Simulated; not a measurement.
Results of a calculation; reference values are marked as such.
All-electron atom: the ytterbium ion Yb10+ in [Kr] 4d9 4f12 5s2 6s1 (not the ground configuration).

Code: a radial shooting solver on a logarithmic mesh with Libxc functionals. Model: scalar-relativistic Kohn-Sham, r2SCAN, spin-polarised, spherical densities, finite nucleus; open shells are filled with parallel spins first (spin-orbit coupling, left out, can overturn this in heavy ions); meta-GGA in the generalised Kohn-Sham scheme; Fermi nuclear charge, rms radius 5.3108 fm.

Energy parts (eV):
total: -381494.86
kinetic: 415763.17
electron-nucleus: -927444.19
Hartree: 137964.74
exchange-correlation: -7778.59

Orbitals (lengths in bohr, moments of r in powers of bohr; r(max) is where P^2 peaks; r(90%) holds 90 % of the orbital's charge):
[
 {"orbital": "1s up", "occ.": "1", "eigenvalue (eV)": "-61517.08", "<1/r>": "80.62", "r(90%)": "0.0357", "r(max)": "0.01237", "<r^2>": "0.0005301"},
 {"orbital": "1s down", "occ.": "1", "eigenvalue (eV)": "-61517.03", "<1/r>": "80.62", "r(90%)": "0.0357", "r(max)": "0.01237", "<r^2>": "0.0005301"},
 {"orbital": "2s up", "occ.": "1", "eigenvalue (eV)": "-10614.23", "<1/r>": "18.82", "r(90%)": "0.129", "r(max)": "0.07055", "<r^2>": "0.008207"},
 {"orbital": "2s down", "occ.": "1", "eigenvalue (eV)": "-10613.20", "<1/r>": "18.82", "r(90%)": "0.129", "r(max)": "0.07055", "<r^2>": "0.008206"},
 {"orbital": "2p up", "occ.": "3", "eigenvalue (eV)": "-9376.256", "<1/r>": "17.26", "r(90%)": "0.121", "r(max)": "0.05756", "<r^2>": "0.006714"},
 {"orbital": "2p down", "occ.": "3", "eigenvalue (eV)": "-9375.442", "<1/r>": "17.26", "r(90%)": "0.121", "r(max)": "0.05755", "<r^2>": "0.006713"},
 {"orbital": "3s up", "occ.": "1", "eigenvalue (eV)": "-2553.773", "<1/r>": "6.964", "r(90%)": "0.317", "r(max)": "0.1992", "<r^2>": "0.05354"},
 {"orbital": "3s down", "occ.": "1", "eigenvalue (eV)": "-2552.090", "<1/r>": "6.966", "r(90%)": "0.317", "r(max)": "0.1991", "<r^2>": "0.05349"},
 {"orbital": "3p up", "occ.": "3", "eigenvalue (eV)": "-2178.713", "<1/r>": "6.476", "r(90%)": "0.323", "r(max)": "0.1963", "<r^2>": "0.05409"},
 {"orbital": "3p down", "occ.": "3", "eigenvalue (eV)": "-2176.934", "<1/r>": "6.479", "r(90%)": "0.323", "r(max)": "0.1963", "<r^2>": "0.05403"},
 {"orbital": "3d up", "occ.": "5", "eigenvalue (eV)": "-1721.890", "<1/r>": "6.125", "r(90%)": "0.304", "r(max)": "0.1603", "<r^2>": "0.04507"},
 {"orbital": "3d down", "occ.": "5", "eigenvalue (eV)": "-1720.059", "<1/r>": "6.127", "r(90%)": "0.304", "r(max)": "0.1603", "<r^2>": "0.04501"},
 {"orbital": "4s up", "occ.": "1", "eigenvalue (eV)": "-663.8200", "<1/r>": "2.944", "r(90%)": "0.697", "r(max)": "0.4545", "<r^2>": "0.2662"},
 {"orbital": "4s down", "occ.": "1", "eigenvalue (eV)": "-658.9263", "<1/r>": "2.941", "r(90%)": "0.697", "r(max)": "0.4546", "<r^2>": "0.2665"},
 {"orbital": "4p up", "occ.": "3", "eigenvalue (eV)": "-539.4254", "<1/r>": "2.695", "r(90%)": "0.746", "r(max)": "0.4751", "<r^2>": "0.3003"},
 {"orbital": "4p down", "occ.": "3", "eigenvalue (eV)": "-534.6454", "<1/r>": "2.692", "r(90%)": "0.747", "r(max)": "0.4752", "<r^2>": "0.3009"},
 {"orbital": "4d up", "occ.": "5", "eigenvalue (eV)": "-374.6157", "<1/r>": "2.402", "r(90%)": "0.821", "r(max)": "0.4886", "<r^2>": "0.3490"},
 {"orbital": "4d down", "occ.": "4", "eigenvalue (eV)": "-369.9365", "<1/r>": "2.397", "r(90%)": "0.823", "r(max)": "0.4888", "<r^2>": "0.3505"},
 {"orbital": "4f up", "occ.": "7", "eigenvalue (eV)": "-190.8485", "<1/r>": "1.969", "r(90%)": "1.01", "r(max)": "0.4694", "<r^2>": "0.4729"},
 {"orbital": "4f down", "occ.": "5", "eigenvalue (eV)": "-186.6267", "<1/r>": "1.958", "r(90%)": "1.02", "r(max)": "0.4702", "<r^2>": "0.4821"},
 {"orbital": "5s up", "occ.": "1", "eigenvalue (eV)": "-221.1910", "<1/r>": "1.269", "r(90%)": "1.50", "r(max)": "0.9988", "<r^2>": "1.258"},
 {"orbital": "5s down", "occ.": "1", "eigenvalue (eV)": "-219.2663", "<1/r>": "1.259", "r(90%)": "1.50", "r(max)": "1.005", "<r^2>": "1.267"},
 {"orbital": "5p up", "occ.": "0", "eigenvalue (eV)": "-184.6022", "<1/r>": "1.132", "r(90%)": "1.66", "r(max)": "1.095", "<r^2>": "1.539"},
 {"orbital": "5p down", "occ.": "0", "eigenvalue (eV)": "-183.0173", "<1/r>": "1.127", "r(90%)": "1.66", "r(max)": "1.101", "<r^2>": "1.537"},
 {"orbital": "5d up", "occ.": "0", "eigenvalue (eV)": "-136.6756", "<1/r>": "0.9401", "r(90%)": "2.00", "r(max)": "1.282", "<r^2>": "2.166"},
 {"orbital": "5d down", "occ.": "0", "eigenvalue (eV)": "-135.0089", "<1/r>": "0.9461", "r(90%)": "1.97", "r(max)": "1.278", "<r^2>": "2.129"},
 {"orbital": "6s up", "occ.": "1", "eigenvalue (eV)": "-111.8771", "<1/r>": "0.6728", "r(90%)": "2.74", "r(max)": "1.974", "<r^2>": "4.357"},
 {"orbital": "6s down", "occ.": "0", "eigenvalue (eV)": "-107.7139", "<1/r>": "0.6691", "r(90%)": "2.76", "r(max)": "1.983", "<r^2>": "4.427"}
]

The highest occupied level is 6s up at -111.88 eV. The configuration is held as typed, so some empty levels lie below it. Summed over all electrons, <r^2> = 19.03 bohr^2, which gives a Langevin (diamagnetic) susceptibility term of -15.1 x 10^-6 cm^3/mol. The spin density at the nucleus is 244.9 e/bohr^3 (1s 1.2, 2s -6.1, 3s -8.6, 4s 8.1, 5s 15.7, 6s 234.6). The density falls to 0.001 e/bohr^3 at r = 3.07 bohr. Spin moment in Bohr magnetons: 4.

The run behind this took 0.23 s on one thread (processor not recorded).
